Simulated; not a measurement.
Cu(THT)(NH2) (C4H10CuNS), 17 atoms. Hardware: 4 threads of Arm Neoverse V1 on a shared host.

The 6-31G sets use Cartesian d functions. Correlated methods freeze 19 core orbitals.

**Question.** How many basis functions does each of these runs have, and roughly what does it cost? PBE0-D4/def2-TZVP, charge 1 doublet at the geometry of the charge 0 singlet, energy; BLYP-D4/def2-TZVP, charge 0 singlet, energy, from earlier orbitals; PBE0-D4/def2-SVP, charge -1 doublet at the geometry of the charge 0 singlet, energy; RPA@PBE/def2-TZVP, charge 0 singlet, energy, from earlier orbitals; CCSD(T)/def2-SVP, charge 0 singlet, energy, from earlier orbitals; HF/6-31G, charge 0 singlet, energy; MP2/def2-TZVP, charge 0 singlet, energy, from earlier orbitals; PBE-D4/def2-SVP, charge -1 doublet at the geometry of the charge 0 singlet, energy, from earlier orbitals; r2SCAN-D4/def2-TZVP, charge 0 singlet, energy and forces, from earlier orbitals; PBE0-D4/def2-TZVP, charge 0 triplet at the geometry of the charge 0 singlet, energy; LC-ωPBE/def2-TZVP, charge 0 singlet, energy, from earlier orbitals; LC-ωPBE/def2-TZVP, charge 1 doublet at the geometry of the charge 0 singlet, energy, from earlier orbitals.

**Answer.** Other jobs shared the machine, so times can vary by a factor of up to 3. A dash marks memory too small to be measured apart from the calling script's.

| run | functions | fitting or Cholesky vectors | wall time | peak host memory (GiB) |
| --- | --- | --- | --- | --- |
| HF/6-31G, charge 0 singlet, energy | 107 | 1386 | 1.2 s | – |
| BLYP-D4/def2-TZVP, charge 0 singlet, energy, from earlier orbitals | 297 | 2029 | 6 s | – |
| PBE-D4/def2-SVP, charge -1 doublet at the geometry of the charge 0 singlet, energy, from earlier orbitals | 169 | 1973 | 7 s | – |
| LC-ωPBE/def2-TZVP, charge 0 singlet, energy, from earlier orbitals | 297 | 2029 | 7 s | 0.83 |
| MP2/def2-TZVP, charge 0 singlet, energy, from earlier orbitals | 297 | 2189 | 10 s | 1.1 |
| r2SCAN-D4/def2-TZVP, charge 0 singlet, energy and forces, from earlier orbitals | 297 | 2029 | 13 s | 0.59 |
| RPA@PBE/def2-TZVP, charge 0 singlet, energy, from earlier orbitals | 297 | 2189 | 16 s | 1.1 |
| PBE0-D4/def2-SVP, charge -1 doublet at the geometry of the charge 0 singlet, energy | 169 | 1754 | 18 s | 0.96 |
| LC-ωPBE/def2-TZVP, charge 1 doublet at the geometry of the charge 0 singlet, energy, from earlier orbitals | 297 | 2029 | 21 s | 1.1 |
| PBE0-D4/def2-TZVP, charge 1 doublet at the geometry of the charge 0 singlet, energy | 297 | 2128 | 38 s | 1.4 |
| PBE0-D4/def2-TZVP, charge 0 triplet at the geometry of the charge 0 singlet, energy | 297 | 2128 | 40 s | 1.4 |
| CCSD(T)/def2-SVP, charge 0 singlet, energy, from earlier orbitals | 169 | 1754 | 84 s | 1.9 |
